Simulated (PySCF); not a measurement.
Identify the unknown among the candidates.

All candidates are C4H9F3Si2.

| technique | computed result |
| --- | --- |
| Rotational structure | rotational constants A, B, C: 3.002, 0.456, 0.442 GHz [PBE0-D3(BJ)/def2-SVP] |
| XPS | Si2p3/2 106.5, Si2p3/2 106.9, C1s 290.5, C1s 290.9 (×2), C1s 297.2, F1s 693.5 (×3), Si1s 1846.3, Si1s 1846.5 eV [ΔSCF SCAN, pcX-2 on the ionised atom, pcseg-1 elsewhere, spin-free X2C, 2p3/2 from a spin–orbit splitting computed afterwards within the 2p shell] |
| UV, first state | lowest singlet excitation: 6.55 eV (189 nm, f = 0.032) [TDDFT B3LYP/def2-SVPD] |
| 13C NMR | chemical shifts (computed TMS as zero) by class: 134.5 (1 C), 5.9 (2 C), -10.2 (1 C) ppm [GIAO B97-2/pcSseg-1] |
| Valence photoelectron | vertical ionisation energy: 9.82 eV [ΔSCF B3LYP/def2-SVPD] |
| UV, strongest line | among the 10 lowest singlet transitions: S5 at 7.47 eV (166 nm, f = 0.180) [TDDFT B3LYP/def2-SVPD] |

Gas-phase values; electronic properties from PySCF, density fitting. Levels stand in brackets. The structure is a single PBE0-D3(BJ)/def2-SVP conformer in the gas phase; no vibrational or solvent corrections. NMR classes are plain means over equivalent atoms (diastereotopic ones count apart unless rotation or inversion swaps them), as if these changed places fast.

Problem. Which candidate is it?
A. `C[SiH2]/C=C(/[SiH3])C(F)(F)F`
B. `FC(F)=C(F)[C@@H]([SiH3])C[SiH3]`
C. `C[Si@H]1C[Si@@H](C(F)(F)F)C1`
D. `FC(F)(F)[SiH2][SiH2]C1CC1`

Solution. D. It is `FC(F)(F)[SiH2][SiH2]C1CC1`. Numbering: `[F:1][C:2]([F:3])([F:4])[SiH2:5][SiH2:6][CH:7]1[CH2:8][CH2:9]1`. Its formula, C4H9F3Si2, gives 1 degree of unsaturation: 1 ring and 0 π bonds in the structure found. 4 carbons fall into 3 classes; from least to most shielded: CF3 carbon [C2] (134.5 ppm), three-membered-ring carbon [C8/C9] (5.9 ppm, 2 C, up to 2.3 ppm apart in this geometry), ring sp3 carbon bound to silicon [C7] (-10.2 ppm). The core levels belong to: Si2p3/2 106.5 eV, SiH2 silicon [Si6]; Si2p3/2 106.9 eV, SiH2 silicon [Si5]; C1s 290.5 eV, sp3 carbon bound to silicon [C7]; C1s 290.9 eV, three-membered-ring carbon [C8/C9]; C1s 297.2 eV, CF3 carbon [C2]; F1s 693.5 eV, fluorine of a CF3 group [F1/F3/F4]; Si1s 1846.3 eV, SiH2 silicon [Si6]; Si1s 1846.5 eV, SiH2 silicon [Si5]. One atom of each topological class was ionised and stands for its class. S1 is mainly HOMO→LUMO (weight 0.95); the largest Löwdin shares of the orbital it empties are 0.22 on an SiH2 silicon, 0.20 on an SiH2 silicon, 0.15 on the sp3 carbon bound to silicon and 0.14 on a three-membered-ring carbon, of the orbital it fills 0.28 on an SiH2 silicon, 0.23 on an SiH2 silicon, 0.08 on an Si–H hydrogen and 0.07 on an Si–H hydrogen. The optimised geometry has point group C1 and is an asymmetric top.

The others, at the same levels:
- `C[SiH2]/C=C(/[SiH3])C(F)(F)F` fails: it has 4 carbon classes against 3; its computed 13C shifts are 160.6 (1 C), 152.3 (1 C), 128.8 (1 C), -5.1 (1 C) ppm, core binding energies are Si2p3/2 106.6, Si2p3/2 107.0, C1s 290.3, C1s 290.5, C1s 290.8, C1s 298.0, F1s 693.8 (×3), Si1s 1846.4, Si1s 1846.7 eV and lowest singlet excitation is 5.50 eV (225 nm, f = 0.001) (against 6.55 eV).
- `FC(F)=C(F)[C@@H]([SiH3])C[SiH3]` fails: it has 4 carbon classes against 3; its computed 13C shifts are 157.2 (1 C), 137.0 (1 C), 19.8 (1 C), 10.8 (1 C) ppm, core binding energies are Si2p3/2 106.8, Si2p3/2 106.8, C1s 290.5, C1s 291.1, C1s 293.1, C1s 295.0, F1s 693.3, F1s 694.1, F1s 694.2, Si1s 1846.5, Si1s 1846.6 eV and lowest singlet excitation is 5.88 eV (211 nm, f = 0.007) (against 6.55 eV).
- `C[Si@H]1C[Si@@H](C(F)(F)F)C1` fails: its computed 13C shifts are 134.2 (1 C), -1.3 (1 C), -4.6 (2 C) ppm, core binding energies are Si2p3/2 106.5, Si2p3/2 106.9, C1s 289.7 (×2), C1s 290.2, C1s 297.1, F1s 693.5 (×3), Si1s 1846.3, Si1s 1846.6 eV and vertical ionisation energy is 9.64 eV (against 9.82 eV).

Each candidate is one conformer, not necessarily the lowest. The conformers computed, where there is a choice (atom-mapped SMILES and torsion angles):
- `[F:1][C:2]([F:3])([F:4])[SiH2:5][SiH2:6][CH:7]1[CH2:8][CH2:9]1`: F1–C2–Si5–Si6 62°, C2–Si5–Si6–C7 -179°, Si5–Si6–C7–C8 -80°
- `[CH3:1][SiH2:2]/[CH:3]=[C:4](/[SiH3:5])[C:6]([F:7])([F:8])[F:9]`: C1–Si2–C3–C4 -84°, C3–C4–C6–F7 31°
- `[F:1][C:2]([F:3])=[C:4]([F:5])[C@@H:6]([SiH3:7])[CH2:8][SiH3:9]`: C2–C4–C6–Si7 117°, C4–C6–C8–Si9 178°
- `[CH3:1][Si@H:2]1[CH2:3][Si@@H:4]([C:5]([F:6])([F:7])[F:8])[CH2:9]1`: C3–Si4–C5–F6 169°

Run times: 13 timed runs behind this (inputs of 18 atoms) took 27 s to 16 min of wall time each (median 2.3 min), on one thread of various Arm Neoverse processors. For example: B97-2/pcSseg-1 NMR shielding (4 runs), 27 to 73 s each; PBE0-D3(BJ)/def2-SVP geometry optimisation, 2.3 min; TDDFT B3LYP/def2-SVPD (4 runs), 3.4 to 16 min each. This isn't a like-for-like benchmark. The hosts were shared with other jobs, which can slow a run.
